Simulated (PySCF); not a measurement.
Cartesian coordinates in Å; atom numbers follow the order of the lines, from 1:
```xyz
14

C    -0.0482   -0.7151    2.3767
C    -0.7956   -0.6798    1.2778
C    -0.2936   -0.2326   -0.0002
C    -1.0632   -0.2015   -1.0869
S    -0.6566    0.3082   -2.7190
C     1.0356    0.9671   -2.5250
F     1.1013    1.9509   -1.6260
F     1.9159    0.0359   -2.1503
F     1.4467    1.4583   -3.6888
H     0.9842   -0.4078    2.3670
H    -0.4421   -1.0502    3.3199
H    -1.8309   -0.9909    1.3063
H     0.7404    0.0766   -0.0162
H    -2.0946   -0.5196   -1.0682
```

Geometry: GFN2-xTB; GIAO absolute shieldings from PySCF, gas phase, non-relativistic, averaged over equivalent atoms.

At PBE0/3-21G (95 basis functions, 6.5 s wall time on 1 thread of an AMD EPYC 9R45 96-Core, shared host):
```csv
atoms,σ (ppm)
C6,76.9
C2,87.3
C3,92.9
C4,99.9
C1,100.0
S5,468.4
F7/F8/F9,261.1
H13,26.67
H12,26.78
H14,27.44
H10,27.54
H11,27.64
```

**Question.** What do these become at PBE0/pcSseg-1?

**Answer.** 
```
   atoms  σ at PBE0/pcSseg-1  change
      C6                45.7   -31.2
      C2                43.3   -44.0
      C3                49.0   -43.9
      C4                60.9   -39.0
      C1                62.8   -37.2
      S5               345.4  -123.0
F7/F8/F9               223.8   -37.3
     H13               25.02   -1.65
     H12               25.17   -1.61
     H14               25.87   -1.57
     H10               26.19   -1.35
     H11               26.31   -1.33
```

The largest change is at S5 (sulfide sulfur). Cost: 185 basis functions, 21 s wall time on 1 thread of an AMD EPYC 9R45 96-Core, shared host. The order of the carbon signals changes between the two levels.
